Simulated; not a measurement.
Species: Br+. Configuration: [Ar] 3d10 4s2 4p4. Calculated with a radial shooting solver on a logarithmic mesh with Libxc functionals: scalar-relativistic Kohn-Sham, PBEsol, spin-polarised, spherical densities, point nucleus; open shells are filled with parallel spins first.

Radial electron density D(r) = 4 pi r^2 rho(r):

r (bohr),D(r) (e/bohr),spin D(r)
0.006262,10.57,-0.0000891
0.007175,12.90,-0.0000814
0.00822,15.60,-0.0000532
0.009342,18.48,0.00000577
0.0107,21.86,0.000126
0.01226,25.51,0.000342
0.01405,29.32,0.000710
0.01597,32.89,0.00127
0.01829,36.46,0.00221
0.02096,39.54,0.00366
0.02401,41.86,0.00586
0.02729,43.12,0.00887
0.03127,43.35,0.0134
0.03582,42.44,0.0197
0.04104,40.63,0.0281
0.04664,38.54,0.0382
0.05344,36.58,0.0511
0.06122,35.62,0.0656
0.07014,36.31,0.0803
0.07972,38.67,0.0921
0.09134,42.63,0.0993
0.1046,47.09,0.0975
0.1199,50.55,0.0841
0.1363,51.58,0.0609
0.1561,49.49,0.0293
0.1788,44.35,0.000707
0.2049,37.66,-0.0111
0.2329,31.96,0.00491
0.2668,28.47,0.0552
0.3057,28.45,0.130
0.3502,31.03,0.203
0.398,33.85,0.239
0.456,35.02,0.219
0.5225,32.97,0.141
0.5986,27.88,0.0431
0.6803,21.62,-0.0116
0.7794,15.12,0.0284
0.893,10.09,0.200
1.023,6.993,0.484
1.163,5.542,0.798
1.332,4.880,1.09
1.526,4.456,1.26
1.749,3.879,1.25
1.987,3.125,1.09
2.277,2.222,0.826
2.609,1.392,0.541
2.989,0.7615,0.303
3.397,0.3786,0.152
3.891,0.1557,0.0619
4.458,0.05433,0.0210
5.108,0.01565,0.00575
5.805,0.003966,0.00135
6.651,0.0007227,0.000216

D(r) has 3 maxima, at r = 0.0300, 0.134, 0.449 bohr, and minima at 0.0622, 0.284 bohr, inside which lie 2.07, 10.99 electrons.

Time and hardware: the calculation behind this needed 0.27 s of wall time on one thread of Arm Neoverse N1. The host was shared with other jobs.
